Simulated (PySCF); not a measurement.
**Tl(CN)3 at several levels of theory**

Computed with PySCF 2.14.0 (density fitting, no spin-orbit coupling) at the geometry relaxed with PBE0:

```xyz
7
Tl(CN)3 (singlet)
Tl    0.5431    0.0000    0.0000
C    -0.5216    0.0000    1.8408
N    -1.1023    0.0000    2.8451
C    -0.5216    0.0000   -1.8408
N    -1.1023    0.0000   -2.8451
C     2.6692    0.0000    0.0000
N     3.8293    0.0000    0.0000
```

```
level                                              basis    state  HOMO (eV)  gap (eV)  charge on Tl1 (e)  dipole about the centre of mass (D)  largest force component (eV/Å)
 PBE0     Tl def2-SVP with ECP60, C def2-SVP, N def2-SVP  singlet     -10.39      6.56               0.59                                 0.01                            0.00
 TPSS                                           the same  singlet      -8.88      4.51               0.52                                 0.01                            1.36
M06-L                                           the same  singlet      -9.07      4.82               0.76                                 0.01                            0.77
TPSSh                                           the same  singlet      -9.52      5.40               0.58                                 0.01                            0.71
 PBE0  Tl def2-TZVP with ECP60, C def2-TZVP, N def2-TZVP  singlet     -10.47      6.51               0.89                                 0.01                            0.94
 PBE0          Tl x2c-SVPall, C x2c-SVPall, N x2c-SVPall  singlet     -10.37      6.59               1.02                                 0.01                            0.18
```

Charges are Mulliken's, which hang on the basis. The relaxation used the grid (50, 194), these runs (75, 302) or, all-electron (x2c bases, spin-free X2C Hamiltonian), (99, 590).

(1) What does revPBE with Tl def2-SVP with ECP60, C def2-SVP, N def2-SVP give here?

Results:

(1) state singlet, HOMO (eV) -8.69, gap (eV) 4.32, charge on Tl1 (e) 0.45, dipole about the centre of mass (D) 0.01, largest force component (eV/Å) 2.00. Time: 5.3 s on 2 threads of Arm Neoverse V1 (shared host), from an already converged density.
